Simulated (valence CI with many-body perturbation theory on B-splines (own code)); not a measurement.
## Ds XXX: M1 decay

Level of theory: relativistic CI+MBPT: three valence electrons over a frozen Dirac-Fock core [Xe] 4f14 5d10, radial functions for each j: 8 s, 8 p, 9 d, 9 f, 6 g, 3 h, 2 i, with the one-electron correlation potential Σ1, the two-electron term Σ2, the three-electron term Σ3, Breit, model QED; selected CI, second order for the rest, scaled by the run's own slope (own B-spline code, finite nucleus).

No measured spectrum was set against this ion. As an estimate, large intervals hold to a few tenths of a per cent, small ones and those within an open d or f shell to about a per cent. Core correlation moves these levels by up to 11000 cm⁻¹, and in measured spectra 5 to 20 % of such shifts remained as error; rates that hang on mixing are uncertain with them. The start configuration was taken from a lighter ion of the sequence.

Lines 51 to 100 of 120 in falling wavelength, among levels below 226890 cm⁻¹, chosen from the decays that carry over 1 % of a level's rate. Wavelengths and rates use the calculated energies. Weak lines are less certain than strong ones. Lines between different terms over intervals too small for the method are left out, as are lines whose strength nearly cancels. Where a level lies close to another of its J and parity, the split of strength between their lines is uncertain. The highest levels of a list are the least certain.

Levels are named by their leading jj configuration (3d3/2^4 stands for four electrons in 3d with j = 3/2), which in mixed levels can hold well under half, so a name can repeat and another be missing. Letters in brackets count levels of one name in rising energy.

```
λ vac (nm)                       Upper                        Lower  Type   A (s⁻¹)  Branch %
     172.3          (5f7/2^2 6s) J=9/2   (5f5/2 5f7/2 6s) J=9/2 [b]    M1  1.58e+03       1.1
     170.0   (5f5/2 5f7/2^2) J=7/2 [a]    (5f5/2^2 5f7/2) J=5/2 [a]    M1  3.94e+03      42.8
     168.8   (5f5/2 5f7/2^2) J=5/2 [a]    (5f5/2^2 5f7/2) J=7/2 [b]    M1  5.87e+02       8.5
     168.1  (5f5/2 5f7/2^2) J=13/2 [b]   (5f5/2^2 5f7/2) J=11/2 [b]    M1  9.13e+02      39.0
     167.6      (5f5/2 5f7/2^2) J=15/2       (5f5/2^2 5f7/2) J=13/2    M1  2.07e+03      57.9
     166.5             (5f7/2^3) J=9/2    (5f5/2^2 5f7/2) J=7/2 [c]    M1  4.66e+02       1.7
     165.0  (5f5/2 5f7/2 6s) J=5/2 [a]           (5f5/2^2 6s) J=3/2    M1  2.83e+03       1.9
     164.4   (5f5/2 5f7/2^2) J=9/2 [b]    (5f5/2^2 5f7/2) J=7/2 [b]    M1  3.75e+03      34.4
     163.9  (5f5/2 5f7/2^2) J=11/2 [a]       (5f5/2^2 5f7/2) J=13/2    M1  3.15e+02       7.6
     162.5            (5f7/2^3) J=11/2    (5f5/2 5f7/2^2) J=9/2 [b]    M1  2.61e+03      11.8
     158.7   (5f5/2 5f7/2^2) J=3/2 [a]    (5f5/2^2 5f7/2) J=3/2 [a]    M1  5.04e+03      57.4
     157.5   (5f5/2 5f7/2^2) J=3/2 [a]    (5f5/2^2 5f7/2) J=5/2 [a]    M1  7.66e+02       8.7
     156.0   (5f5/2 5f7/2^2) J=5/2 [b]    (5f5/2^2 5f7/2) J=3/2 [b]    M1  1.10e+03       2.0
     155.5   (5f5/2 5f7/2^2) J=3/2 [b]    (5f5/2^2 5f7/2) J=3/2 [b]    M1  1.77e+03       3.6
     155.1   (5f5/2^2 5f7/2) J=7/2 [c]    (5f5/2^2 5f7/2) J=7/2 [a]    M1  1.91e+02       3.2
     155.0   (5f5/2 5f7/2^2) J=5/2 [b]    (5f5/2^2 5f7/2) J=5/2 [b]    M1  2.34e+03       4.3
     155.0   (5f5/2 5f7/2^2) J=3/2 [b]        (5f5/2^2 5f7/2) J=1/2    M1  3.34e+03       6.9
     154.8   (5f5/2 5f7/2^2) J=9/2 [a]    (5f5/2^2 5f7/2) J=9/2 [a]    M1  4.32e+03      52.8
     154.5   (5f5/2 5f7/2^2) J=3/2 [b]    (5f5/2^2 5f7/2) J=5/2 [b]    M1  9.22e+02       1.9
     153.2  (5f5/2 5f7/2 6s) J=9/2 [a]           (5f5/2^2 6s) J=7/2    M1  3.35e+03      14.1
     152.1             (5f7/2^3) J=9/2   (5f5/2 5f7/2^2) J=11/2 [a]    M1  9.54e+02       3.6
     151.8          (5f7/2^2 6s) J=9/2   (5f5/2 5f7/2 6s) J=7/2 [a]    M1  1.75e+03       1.2
     150.8  (5f5/2 5f7/2^2) J=13/2 [a]   (5f5/2^2 5f7/2) J=11/2 [a]    M1  7.25e+03      91.9
     149.7   (5f5/2^2 5f7/2) J=7/2 [c]    (5f5/2^2 5f7/2) J=5/2 [a]    M1  2.12e+02       3.5
     146.9             (5f7/2^3) J=9/2    (5f5/2 5f7/2^2) J=7/2 [a]    M1  2.62e+03       9.7
     146.6   (5f5/2^2 5f7/2) J=9/2 [a]              (5f5/2^3) J=9/2    M1  3.08e+03      99.2
     144.5  (5f5/2 5f7/2^2) J=13/2 [b]       (5f5/2^2 5f7/2) J=15/2    M1  3.49e+02      14.9
     143.8   (5f5/2 5f7/2^2) J=5/2 [a]    (5f5/2^2 5f7/2) J=7/2 [a]    M1  1.18e+03      17.1
     143.6  (5f5/2 5f7/2^2) J=11/2 [a]    (5f5/2^2 5f7/2) J=9/2 [a]    M1  2.53e+03      61.0
     141.3             (5f7/2^3) J=9/2    (5f5/2 5f7/2^2) J=9/2 [a]    M1  3.14e+03      11.7
     140.6   (5f5/2 5f7/2^2) J=9/2 [b]    (5f5/2^2 5f7/2) J=7/2 [a]    M1  3.85e+02       3.5
     140.0   (5f5/2 5f7/2^2) J=5/2 [a]    (5f5/2^2 5f7/2) J=3/2 [a]    M1  1.35e+03      19.5
     140.0         (5f7/2^2 6s) J=13/2  (5f5/2 5f7/2 6s) J=11/2 [a]    M1  4.16e+03       2.1
     139.3            (5f7/2^3) J=15/2   (5f5/2 5f7/2^2) J=13/2 [a]    M1  6.01e+03      70.7
     139.1  (5f5/2 5f7/2 6s) J=5/2 [b]           (5f5/2^2 6s) J=5/2    M1  2.46e+03       1.2
     139.1   (5f5/2 5f7/2^2) J=5/2 [a]    (5f5/2^2 5f7/2) J=5/2 [a]    M1  4.95e+02       7.2
     137.9   (5f5/2^2 5f7/2) J=5/2 [b]              (5f5/2^3) J=3/2    M1  1.35e+03      43.8
     137.6       (5f5/2^2 5f7/2) J=1/2              (5f5/2^3) J=3/2    M1  2.36e+03      97.0
     137.2   (5f5/2^2 5f7/2) J=3/2 [b]              (5f5/2^3) J=3/2    M1  5.90e+01       5.2
     137.1   (5f5/2 5f7/2^2) J=5/2 [b]    (5f5/2^2 5f7/2) J=7/2 [b]    M1  1.12e+03       2.1
     136.9      (5f5/2 5f7/2^2) J=17/2       (5f5/2^2 5f7/2) J=15/2    M1  2.01e+03      94.9
     131.4   (5f5/2 5f7/2^2) J=9/2 [c]    (5f5/2^2 5f7/2) J=9/2 [b]    M1  8.83e+02       7.7
     128.7       (5f5/2 5f7/2^2) J=1/2    (5f5/2^2 5f7/2) J=3/2 [a]    M1  3.59e+02       6.4
     126.9  (5f5/2 5f7/2 6s) J=3/2 [a]           (5f5/2^2 6s) J=3/2    M1  1.87e+03       1.0
     126.7  (5f5/2 5f7/2^2) J=11/2 [b]       (5f5/2^2 5f7/2) J=13/2    M1  3.42e+02       5.5
     126.6   (5f5/2 5f7/2^2) J=9/2 [a]   (5f5/2^2 5f7/2) J=11/2 [a]    M1  8.17e+02      10.0
     126.5   (5f5/2^2 5f7/2) J=7/2 [a]              (5f5/2^3) J=9/2    M1  7.18e+02      91.3
     122.8   (5f5/2 5f7/2^2) J=7/2 [b]    (5f5/2^2 5f7/2) J=5/2 [b]    M1  2.63e+03      20.3
     122.7          (5f5/2 6s^2) J=5/2    (5f5/2^2 5f7/2) J=3/2 [b]    M1  5.49e+02       4.2
     122.1          (5f5/2 6s^2) J=5/2    (5f5/2^2 5f7/2) J=5/2 [b]    M1  1.12e+03       8.5
```

Time and hardware: the calculation behind this took 3.1 min of wall time on one thread of Intel Xeon at 2.3 GHz. The host was shared with other jobs, which can slow a run.
